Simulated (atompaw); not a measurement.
# Cutoff test, plutonium, PAW (atompaw)

atompaw 4.2.0.5 input, output lines left out:

```
Pu 94
LDA-PW scalarrelativistic loggrid 2001 logderivrange -6 5 276
7 7 6 5 0 0
7 1 0
6 2 0
5 3 6
0 0 0
c
c
c
c
c
v
v
c
c
c
c
v
v
c
c
c
v
c
v
3
2.60 2.30 2.35 1.55
n
n
y
4.55
n
y
0.65
n
custom polynom vanderbiltortho sinc
4 1 troulliermartins
1.70
2.20
2.60
2.60
2.60
2.60
2.60
2.60
```

The pseudo-atom Hamiltonian at the reference potential is diagonalised in spherical Bessel functions j_l(qr) that vanish at 20 bohr, with q² up to the cutoff. All-electron valence levels (Ry): 6s -3.6203, 7s -0.2967, 6p -1.6566, 7p -0.0754, 6d -0.1092, 5f -0.1563.

**Question.** How do the lowest levels (Ry) of each channel move with the cutoff, and are there ghosts?

**Answer.**

```csv
cutoff (Ry),s #1,s #2,p #1,p #2,p #3,d #1,f #1,Σ f·Δε (mRy)
8,-3.6127,-0.2953,-1.6427,-0.0742,0.0557,-0.1047,0.0974,1623.4
12,-3.6145,-0.2967,-1.6559,-0.0753,0.0553,-0.1090,-0.0853,442.0
15,-3.6155,-0.2967,-1.6561,-0.0753,0.0553,-0.1091,-0.1511,43.6
21,-3.6191,-0.2967,-1.6565,-0.0753,0.0553,-0.1091,-0.1546,12.6
25,-3.6197,-0.2967,-1.6565,-0.0753,0.0553,-0.1091,-0.1554,6.5
35,-3.6199,-0.2967,-1.6566,-0.0753,0.0553,-0.1091,-0.1562,1.5
40,-3.6201,-0.2967,-1.6566,-0.0753,0.0553,-0.1091,-0.1562,0.9
50,-3.6202,-0.2967,-1.6566,-0.0753,0.0553,-0.1091,-0.1563,0.3
400,-3.6203,-0.2967,-1.6566,-0.0753,0.0553,-0.1091,-0.1563,0.0
```

Result: no extra level below or beside the all-electron valence levels (s, p, d, f tested); 10 mRy is reached at 25 Ry and 1 mRy at 40 Ry.

The atompaw run behind this took 24 s of wall time on one thread (processor not recorded).
